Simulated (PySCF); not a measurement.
Choosing a molecule for a target property.

Species are written as SMILES; each is one conformer at its optimised geometry, gas phase, non-relativistic unless stated. Electronic properties by PySCF.

The conformers computed, where there is a choice (atom-mapped SMILES and torsion angles):
- `[H]/[N:7]=[CH:6]/[SiH2:5][C:2]([CH3:1])([CH3:3])[CH3:4]`: C1–C2–Si5–C6 59°, C2–Si5–C6–N7 4°
- `[CH2:1]=[C:2]([CH3:3])[CH2:4][N:5]([CH3:6])[SiH3:7]`: C1–C2–C4–N5 125°, C2–C4–N5–C6 -67°
- `[CH3:1]/[N:2]=[CH:3]/[BH2-:4][PH3+:5]`: N2–C3–B4–P5 0°

The conformers of `NC[C@H]1CCN[SiH2]1` and `C=CC1=CC[P@@](C)(=S)C1` aren't listed.

**Question.** Wanted: lowest triplet excitation (Tamm–Dancoff) above 5 eV (TDA CAM-B3LYP/def2-SVPD) and HOMO–LUMO gap above 8 eV (CAM-B3LYP/def2-SVPD), at PBE0-D3(BJ)/def2-SVP geometries. Which candidate meets both?
A. `FC1C=C1`
B. `c1cscc1B`
C. `C=CC1=CC[P@@](C)(=S)C1`
D. `[H]/N=C/[SiH2]C(C)(C)C`
E. `NC[C@@H]1[SiH2]NCC1`

**Answer.** E. Computed values:
```csv
species,lowest triplet excitation (Tamm–Dancoff),HOMO–LUMO gap
C=CC1=CC[P@@](C)(=S)C1,3.11 eV,7.43 eV
c1cscc1B,3.41 eV,7.70 eV
[H]/N=C/[SiH2]C(C)(C)C,3.66 eV,8.85 eV
FC1C=C1,4.71 eV,10.61 eV
NC[C@@H]1[SiH2]NCC1,5.60 eV,9.15 eV
```

**Question.** Wanted: electronic spatial extent ⟨r²⟩ about the centre of nuclear charge above 900 bohr² (CAM-B3LYP/def2-SVPD) and lowest singlet excitation below 5.3 eV (TDDFT CAM-B3LYP/def2-SVPD), at PBE0-D3(BJ)/def2-SVP geometries. Which candidate meets both?
A. `Bc1ccsc1`
B. `[H]/N=C/[SiH2]C(C)(C)C`
C. `C=C(C)CN(C)[SiH3]`
D. `C1=CC1F`

**Answer.** B. Computed values:
```
               species  electronic spatial extent ⟨r²⟩ about the centre of nuclear charge  lowest singlet excitation
               C1=CC1F                                                          222 bohr²                    6.28 eV
              Bc1ccsc1                                                          632 bohr²                    4.85 eV
[H]/N=C/[SiH2]C(C)(C)C                                                         1076 bohr²                    4.48 eV
     C=C(C)CN(C)[SiH3]                                                         1207 bohr²                    5.71 eV
```

**Question.** Wanted: HOMO energy between -9 eV and -8.5 eV (CAM-B3LYP/def2-SVPD) and vertical ionisation energy above 8.5 eV (ΔSCF CAM-B3LYP/def2-SVPD), at PBE0-D3(BJ)/def2-SVP geometries. Which candidate meets both?
A. `C(/[BH2-][PH3+])=N\C`
B. `C=C(C)CN(C)[SiH3]`
C. `[SiH2]1[C@H](CCN1)CN`
D. `C1C(F)C=1`
E. `[H]/N=C/[SiH2]C(C)(C)C`

**Answer.** E. Computed values:
```csv
species,HOMO energy,vertical ionisation energy
C1C(F)C=1,-9.89 eV,11.09 eV
[H]/N=C/[SiH2]C(C)(C)C,-8.61 eV,9.35 eV
C(/[BH2-][PH3+])=N\C,-8.30 eV,8.98 eV
[SiH2]1[C@H](CCN1)CN,-7.97 eV,8.68 eV
C=C(C)CN(C)[SiH3],-7.80 eV,8.33 eV
```

**Question.** Wanted: static isotropic polarisability below 60 au (CAM-B3LYP/def2-SVPD) and smallest rotational constant above 4 GHz (PBE0-D3(BJ)/def2-SVP), at PBE0-D3(BJ)/def2-SVP geometries. Which candidate meets both?
A. `[H]/N=C/[SiH2]C(C)(C)C`
B. `Bc1ccsc1`
C. `C=C(C)CN(C)[SiH3]`
D. `C1=CC1F`

**Answer.** D. Computed values:
| species | static isotropic polarisability | smallest rotational constant |
| --- | --- | --- |
| C1=CC1F | 33.6 au | 6.375 GHz |
| Bc1ccsc1 | 79.5 au | 1.901 GHz |
| [H]/N=C/[SiH2]C(C)(C)C | 96.0 au | 1.321 GHz |
| C=C(C)CN(C)[SiH3] | 98.0 au | 1.100 GHz |

Wall times with 7 to 20 atoms in the input: PBE0-D3(BJ)/def2-SVP geometry optimisation (4 runs), 10 s to 1.9 min each; TDDFT CAM-B3LYP/def2-SVPD (7 runs), 18 s to 16 min each. They ran on one thread of Arm Neoverse N1 or Arm Neoverse V1 (where recorded). Each time covers all that its run computed. Some hosts were shared with other jobs, which can slow a run.
